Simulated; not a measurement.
Results of a calculation; reference values are marked as such.
Q: Po, 84 electrons, occupied as [Hg] 6p4. Code: a radial shooting solver on a logarithmic mesh with Libxc functionals. Model: Dirac Kohn-Sham, PBE, spin-unpolarised, spherical densities, finite nucleus; open shells are shared between the two j in proportion to 2j + 1; Fermi nuclear charge, rms radius 5.5628 fm. Some entries of the table are withheld. Estimate them.

orbital     occ.  eigenvalue (hartree)  <r^2> (bohr^2)
1s1/2          2             -3418.966       0.0003357
2s1/2          2             -616.5380        0.005020
2p1/2          2                   (1)             (2)
2p3/2          4                   (3)             (4)
3s1/2          2             -149.6105         0.03249
3p1/2          2             -138.8636         0.02944
3p3/2          4             -118.5852         0.03573
3d3/2          4             -100.9200         0.02715
3d5/2          6             -96.63726         0.02885
4s1/2          2             -34.78561          0.1547
4p1/2          2             -30.07731          0.1563
4p3/2          4             -25.04673          0.1866
4d3/2          4             -17.37442          0.1921
4d5/2          6             -16.43558          0.2024
4f5/2          6                   (5)          0.2162
5s1/2          2              -6.28630             (6)
4f7/2          8                   (7)          0.2222
5p1/2          2              -4.62735          0.8320
5p3/2          4              -3.63079           1.010
5d3/2          4              -1.28983           1.532
5d5/2          6              -1.16343           1.643
6s1/2          2              -0.61678           4.798
6p1/2    1.33333              -0.27220           7.444
6p3/2    2.66667              -0.18331           10.10

A: 
(1) 2p1/2 eigenvalue (hartree): -592.9412
(2) 2p1/2 <r^2> (bohr^2): 0.003517
(3) 2p3/2 eigenvalue (hartree): -502.6813
(4) 2p3/2 <r^2> (bohr^2): 0.004695
(5) 4f5/2 eigenvalue (hartree): -6.45831
(6) 5s1/2 <r^2> (bohr^2): 0.7354
(7) 4f7/2 eigenvalue (hartree): -6.23864

Timing: the run behind this needed 2.8 s of wall time on one thread (processor not recorded).
